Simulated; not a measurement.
Reactions of `C[N](C)[W](=[O])(=[O])[F]`.

Calculated with an electronic-structure code (gas phase, PBE0-D4/def2-TZVP geometries, no zero-point term in ΔE). CBS: MP2 limit from def2 TZ/QZ plus the TZ coupled-cluster correction, frozen cores. This one scheme is used for every species. DFT in def2-TZVPP. Elements past krypton have def2 core potentials. For W outer-core shells are correlated without core-valence functions, which leaves a few kJ/mol of doubt a bond. Each species was taken in one conformer, which may not be the lowest.

```json
{"reaction": "`C[N](C)[W](=[O])(=[O])[F]` + CH₃OH → `C[O][W](=[O])(=[O])[N](C)C` + H–F", "CCSD(T)/CBS(def2) (kcal/mol)": "4.6"}
{"reaction": "`C[N](C)[W](=[O])(=[O])[F]` + NH₃ → `[NH2][W](=[O])(=[O])[F]` + `CNC`", "CCSD(T)/CBS(def2) (kcal/mol)": "?"}
{"reaction": "`C[N](C)[W](=[O])(=[O])[F]` + CH₃OH → `C[O][W](=[O])(=[O])[F]` + `CNC`", "CCSD(T)/CBS(def2) (kcal/mol)": "-1.9"}
{"reaction": "`C[N](C)[W](=[O])(=[O])[F]` + H–F → `[O]=[W](=[O])([F])[F]` + `CNC`", "CCSD(T)/CBS(def2) (kcal/mol)": "-1.3"}
{"reaction": "`C[N](C)[W](=[O])(=[O])[F]` + CH₄ → `[CH3][W](=[O])(=[O])[F]` + `CNC`", "CCSD(T)/CBS(def2) (kcal/mol)": "26.4"}
{"reaction": "`C[N](C)[W](=[O])(=[O])[F]` + H₂O → `[O]=[W](=[O])([OH])[F]` + `CNC`", "CCSD(T)/CBS(def2) (kcal/mol)": "2.2"}
{"reaction": "`C[N](C)[W](=[O])(=[O])[F]` + HCl → `[O]=[W](=[O])([F])[Cl]` + `CNC`", "CCSD(T)/CBS(def2) (kcal/mol)": "?"}
```

Question: Fill in the missing values. (An estimate is asked.)

Answer: The calculation gave: `C[N](C)[W](=[O])(=[O])[F]` + NH₃ → `[NH2][W](=[O])(=[O])[F]` + `CNC`: +6.0 kcal/mol; `C[N](C)[W](=[O])(=[O])[F]` + HCl → `[O]=[W](=[O])([F])[Cl]` + `CNC`: -3.5 kcal/mol.

Largest T1 diagnostic: 0.023, for `[CH3][W](=[O])(=[O])[F]`.

Wall-clock times of runs on species here (2 to 17 atoms): PBE0-D4/def2-TZVPP single point (15 runs), 0.15 to 4.9 s each on 2 to 4 threads, plus one NVIDIA H100 GPU for 2 of the runs; PBE0-D4/def2-TZVP vibrational analysis (14 runs), 0.8 s to 2.3 min each on 2 to 4 threads, plus one NVIDIA H100 GPU for one of the runs. They ran on various AMD EPYC, Arm Neoverse and Intel Xeon processors (where recorded). Some hosts and some GPUs were shared with other jobs. The program was a development build.
